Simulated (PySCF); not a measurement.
Isomers of C5H10. All species are isolated molecules in the gas phase. One relaxed conformer stands for each flexible species; it need not be the lowest. Strings in code marks are SMILES.

All values below come from PBE-D3(BJ)/def2-TZVP // PBE0-D3(BJ)/def2-TZVP run with PySCF. 

A: `[C@H]1(C[C@H]1C)C`
B: `C1CCCC1`
C: `C/C=C\CC` (C–C–C–C torsion 118°)
D: `C=CCCC` (C–C–C–C torsion -119°, C–C–C–C torsion -178°)

Problem. Which member has the lowest HOMO–LUMO gap?

Solution. C (5.47 eV); next is D (5.60 eV).
